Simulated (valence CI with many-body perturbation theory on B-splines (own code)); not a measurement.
## E1 transitions of Th⁷⁵⁺

Computed by configuration interaction combined with many-body perturbation theory (CI+MBPT): five valence electrons over a frozen Dirac-Fock core [Ne], radial functions for each j: 9 s, 9 p, 8 d, 6 f, 3 g, 1 h, with the one-electron correlation potential Σ1 (screened to all orders), the two-electron term Σ2, the three-electron term Σ3, Breit, model QED; selected single and double excitations, second order for the rest (own B-spline code, finite nucleus).

No measured spectrum was set against this ion. As an estimate, large intervals hold to a few tenths of a per cent, small ones and those within an open d or f shell to about a per cent. Among the levels kept, up to 620 cm⁻¹ of a level comes from second order outside the variational space, and about a tenth of that is noise between levels of different J, which matters for small intervals.

Lines 151 to 200 of 245 in falling wavelength, among levels below 1804.9 eV, chosen from the strongest by gf and those to the six lowest levels. Wavelengths and rates use the calculated energies. Electric multipoles are in the length gauge, E1 and E2 with the static RPA response of the core. Weak lines are less certain than strong ones. Lines between different terms over intervals too small for the method are left out, as are lines whose strength nearly cancels. The highest levels of a list are the least certain.

Levels are named by their leading jj configuration (3d3/2^4 stands for four electrons in 3d with j = 3/2), which in mixed levels can hold well under half, so a name can repeat and another be missing. Letters in brackets count levels of one name in rising energy.

```tsv
λ vac (nm)	Upper	Lower	A (s⁻¹)	log gf	Branch %
2.385	(3s^2 3p1/2 3d3/2 3d5/2) J=9/2	(3s^2 3p1/2 3p3/2 3d3/2) J=7/2	7.92e+11	-0.17	96.2
2.378	(3s^2 3p1/2 3p3/2 3d5/2) J=1/2	(3s^2 3p1/2 3p3/2^2) J=1/2	1.02e+12	-0.76	78.8
2.375	(3s^2 3p1/2 3p3/2 3d5/2) J=5/2 [b]	(3s^2 3p1/2 3p3/2^2) J=5/2	3.03e+11	-0.81	17.7
2.372	(3s^2 3p1/2 3d3/2 3d5/2) J=3/2 [b]	(3s^2 3p1/2 3p3/2 3d3/2) J=1/2 [b]	5.81e+11	-0.71	2.0
2.369	(3s 3p1/2^2 3p3/2 3d5/2) J=7/2 [a]	(3s 3p1/2^2 3p3/2^2) J=5/2	7.97e+11	-0.27	73.7
2.367	(3s^2 3p1/2 3d3/2 3d5/2) J=5/2 [a]	(3s^2 3p1/2 3p3/2 3d3/2) J=5/2 [a]	3.41e+11	-0.77	17.2
2.366	(3s^2 3p1/2 3d3/2 3d5/2) J=3/2 [a]	(3s^2 3p1/2 3p3/2 3d3/2) J=3/2 [a]	4.95e+11	-0.78	39.0
2.366	(3s 3p1/2^2 3p3/2 3d5/2) J=3/2 [b]	(3s 3p1/2^2 3p3/2^2) J=1/2	6.00e+11	-0.70	13.6
2.361	(3s 3p1/2^2 3p3/2 3d5/2) J=1/2	(3s 3p1/2^2 3p3/2^2) J=3/2	5.90e+10	-2.01	6.1
2.359	(3s^2 3p1/2 3d3/2 3d5/2) J=3/2 [a]	(3s^2 3p1/2 3p3/2 3d3/2) J=1/2 [a]	3.25e+11	-0.97	25.5
2.356	(3s^2 3p1/2 3p3/2 3d5/2) J=7/2 [b]	(3s^2 3p1/2 3p3/2^2) J=5/2	1.32e+12	-0.06	99.9
2.354	(3s 3p1/2^2 3p3/2 3d5/2) J=5/2 [b]	(3s 3p1/2^2 3p3/2^2) J=3/2	1.08e+12	-0.27	39.1
2.351	(3s^2 3p1/2 3d3/2 3d5/2) J=5/2 [b]	(3s^2 3p1/2 3p3/2 3d3/2) J=5/2 [b]	9.53e+10	-1.32	0.3
2.348	(3s^2 3p1/2 3d3/2 3d5/2) J=1/2	(3s^2 3p1/2 3p3/2 3d3/2) J=3/2 [a]	2.05e+11	-1.47	18.9
2.346	(3s 3p1/2^2 3p3/2 3d5/2) J=3/2 [a]	(3s 3p1/2^2 3p3/2^2) J=5/2	1.27e+11	-1.38	7.7
2.341	(3s^2 3p1/2 3d3/2 3d5/2) J=1/2	(3s^2 3p1/2 3p3/2 3d3/2) J=1/2 [a]	8.03e+11	-0.88	74.3
2.336	(3s^2 3p1/2 3d3/2 3d5/2) J=7/2 [b]	(3s^2 3p1/2 3p3/2 3d3/2) J=5/2 [b]	8.78e+11	-0.24	3.6
2.336	(3s^2 3p1/2 3d3/2 3d5/2) J=3/2 [a]	(3s^2 3p1/2 3p3/2 3d3/2) J=5/2 [a]	1.17e+11	-1.42	9.2
2.335	(3s 3p1/2^2 3p3/2 3d5/2) J=3/2 [b]	(3s 3p1/2^2 3p3/2^2) J=3/2	8.53e+10	-1.55	1.9
2.312	(3s^2 3p1/2 3p3/2 3d5/2) J=5/2 [b]	(3s^2 3p1/2 3p3/2^2) J=3/2	1.40e+12	-0.17	82.1
2.307	(3s^2 3p1/2 3p3/2 3d5/2) J=3/2 [b]	(3s^2 3p1/2 3p3/2^2) J=5/2	1.33e+11	-1.37	13.9
2.285	(3s 3p1/2^2 3p3/2 3d5/2) J=7/2 [b]	(3s 3p1/2^2 3p3/2^2) J=5/2	4.10e+11	-0.59	7.3
2.264	(3s^2 3p1/2 3d3/2 3d5/2) J=3/2 [a]	(3s 3p1/2^2 3p3/2^2) J=3/2	7.20e+10	-1.65	5.7
2.247	(3s^2 3p1/2 3p3/2 3d5/2) J=3/2 [b]	(3s^2 3p1/2 3p3/2^2) J=3/2	4.07e+07	-4.91	0.0
2.231	(3s^2 3p1/2 3p3/2 3d5/2) J=1/2	(3s^2 3p1/2 3p3/2^2) J=3/2	1.24e+11	-1.73	9.6
2.217	(3s 3p1/2^2 3p3/2 3d5/2) J=5/2 [b]	(3s 3p1/2^2 3p3/2^2) J=5/2	4.53e+10	-1.70	1.6
2.201	(3s 3p1/2^2 3p3/2 3d5/2) J=3/2 [b]	(3s 3p1/2^2 3p3/2^2) J=5/2	4.45e+10	-1.89	1.0
2.185	(3s^2 3p1/2 3d3/2 3d5/2) J=7/2 [a]	(3s 3p1/2^2 3p3/2^2) J=5/2	1.81e+10	-1.98	1.5
2.171	(3s^2 3p1/2 3d3/2 3d5/2) J=7/2 [b]	(3s^2 3p1/2 3p3/2 3d3/2) J=7/2	1.34e+10	-2.12	0.1
2.115	(3s^2 3p1/2 3d3/2 3d5/2) J=7/2 [b]	(3s^2 3p1/2 3p3/2 3d3/2) J=5/2 [a]	2.52e+10	-1.87	0.1
2.022	(3s^2 3p1/2 3p3/2^2) J=3/2	(3s^2 3p1/2^2 3d3/2) J=3/2	4.30e+05	-6.98	0.0
1.976	(3s^2 3p1/2 3p3/2^2) J=5/2	(3s^2 3p1/2^2 3d3/2) J=3/2	2.73e+09	-3.02	62.6
1.915	(3s^2 3p1/2 3p3/2^2) J=1/2	(3s^2 3p1/2^2 3d3/2) J=3/2	1.57e+08	-4.76	3.8
1.539	(3s 3p1/2^2 3d3/2^2) J=3/2	(3s^2 3p1/2 3p3/2^2) J=1/2	9.78e+06	-5.86	0.0
1.501	(3s 3p1/2^2 3d3/2^2) J=3/2	(3s^2 3p1/2 3p3/2^2) J=5/2	4.03e+07	-5.26	0.0
1.478	(3s 3p1/2^2 3d3/2^2) J=5/2	(3s^2 3p1/2 3p3/2^2) J=5/2	8.34e+06	-5.79	0.0
1.476	(3s 3p1/2^2 3d3/2^2) J=3/2	(3s^2 3p1/2 3p3/2^2) J=3/2	3.57e+05	-7.33	0.0
1.464	(3s 3p1/2^2 3d3/2^2) J=1/2	(3s^2 3p1/2 3p3/2^2) J=1/2	1.94e+05	-7.90	0.0
1.453	(3s 3p1/2^2 3d3/2^2) J=5/2	(3s^2 3p1/2 3p3/2^2) J=3/2	1.18e+08	-4.65	0.1
1.407	(3s 3p1/2^2 3d3/2^2) J=1/2	(3s^2 3p1/2 3p3/2^2) J=3/2	1.50e+08	-5.05	0.1
1.336	(3s 3p1/2^2 3p3/2 3d3/2) J=5/2 [a]	(3s^2 3p1/2^2 3d5/2) J=5/2	4.82e+08	-4.11	0.5
1.333	(3s 3p1/2^2 3p3/2 3d3/2) J=3/2 [a]	(3s^2 3p1/2^2 3d5/2) J=5/2	3.02e+08	-4.49	0.1
1.316	(3s 3p1/2^2 3p3/2 3d3/2) J=7/2	(3s^2 3p1/2^2 3d5/2) J=5/2	4.95e+10	-1.99	44.0
1.287	(3s 3p1/2^2 3p3/2 3d3/2) J=3/2 [b]	(3s^2 3p1/2^2 3d5/2) J=5/2	7.70e+09	-3.12	0.3
1.275	(3s 3p1/2^2 3p3/2 3d3/2) J=5/2 [b]	(3s^2 3p1/2^2 3d5/2) J=5/2	1.12e+10	-2.79	0.3
1.233	(3s^2 3p1/2 3d3/2^2) J=5/2	(3s^2 3p1/2^2 3d5/2) J=5/2	2.66e+09	-3.44	0.0
1.164	(3s^2 3p1/2 3d3/2^2) J=3/2	(3s^2 3p1/2^2 3d5/2) J=5/2	1.27e+10	-2.98	0.0
1.081	(3s 3p1/2^2 3p3/2 3d3/2) J=5/2 [a]	(3s^2 3p1/2^2 3d3/2) J=3/2	3.20e+10	-2.47	31.4
1.079	(3s 3p1/2^2 3p3/2 3d3/2) J=3/2 [a]	(3s^2 3p1/2^2 3d3/2) J=3/2	3.04e+11	-1.67	76.4
1.077	(3s 3p1/2^2 3p3/2 3d5/2) J=5/2 [a]	(3s^2 3p1/2^2 3d5/2) J=5/2	1.13e+12	-0.93	64.9
```

Time and hardware: the run behind this needed 3 min of wall time on one thread of Arm Neoverse V1. The host was shared with other jobs, which can slow a run.
